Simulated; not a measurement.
The program was given this input:
Input:
```yaml
crystal:
  periodic: [false, false, false]
  atoms:
    - {symbol: C, position_ang: [-0.00000000, -0.00000000, -1.50332834]}
    - {symbol: Br, position_ang: [0.00000000, 0.00000000, 0.25771343]}
basis:
  gaussian:
    orbitals: def2-TZVP
hamiltonian:
  xc: cam_b3lyp
magnetization: {spin_polarized: true, initial_magnetization: 1}
accuracy: high
```

Task: What does this run give for the <S^2>, total energy, number of basis functions?

Result: 
* **<S^2>**: 0.755
* **total energy**: -2612.202129 Ha
* **number of basis functions**: 79
